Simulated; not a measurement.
Compare A (`NCS[SiH2]O`) with its isomer B (`CO[SiH](N)S`).

Gas-phase electronic energies from the program, PBE0-D4/def2-TZVP geometries. CBS: MP2 limit from def2 TZ/QZ plus the TZ coupled-cluster correction, frozen cores. DFT in def2-TZVPP. One conformer a species, not always the lowest.

**Question.** Which isomer does CCSD(T)/CBS put lower? Give the gap. (Estimate.)

**Answer.** The program gave: B, by 91.7 kJ/mol.

**Question.** Give E(B) − E(A) in kJ/mol with CCSD(T)/def2-TZVPP, BLYP-D4, PBE0-D4, B2PLYP, CCSD/def2-TZVPP, MP2/def2-TZVPP, PBE-D4. (Estimate.)

**Answer.** The program gave: CCSD(T)/def2-TZVPP -93.4, BLYP-D4 -86.1, PBE0-D4 -84.5, B2PLYP -92.5, CCSD/def2-TZVPP -97.0, MP2/def2-TZVPP -92.0, PBE-D4 -76.9. None reverses the order clearly.

**Question.** Does the order hold for the free energy at 298.15 K (harmonic terms from PBE0-D4)? (Estimate.)

**Answer.** The calculation gave: Yes: G(B) − G(A) = -94.2 kJ/mol, for one conformer each. Modes under 60 cm⁻¹, often nearly free rotors, make the harmonic entropy too high.

Largest T1 diagnostic: 0.011.

Leaving LDA and LC-ωPBE aside and taking each functional with its dispersion term where it has one, the values, not all of them listed here, spread over 25.6 kJ/mol, from BHLYP-D4 to revPBE-D4. LDA lies −5.3 kJ/mol from PBE without D4. From r2SCAN to r2SCAN0 (25 % exact exchange), in def2-TZVPP and without D4, E(B) − E(A) moves by −3.7 kJ/mol.

Wall times of runs on species here (12 atoms): BLYP-D4/def2-TZVPP single point (2 runs), 0.9 to 1.2 s each; LC-wPBE/def2-TZVPP single point (2 runs), 1.2 to 1.6 s each; BHLYP-D4/def2-TZVPP single point (2 runs), 1.4 to 2 s each; PBE0-D4/def2-TZVP vibrational analysis (2 runs), 72 to 96 s each. They ran on 4 threads of AMD EPYC 9R45 or Intel Xeon 6975P-C. The hosts were shared with other jobs. The program was a development build.
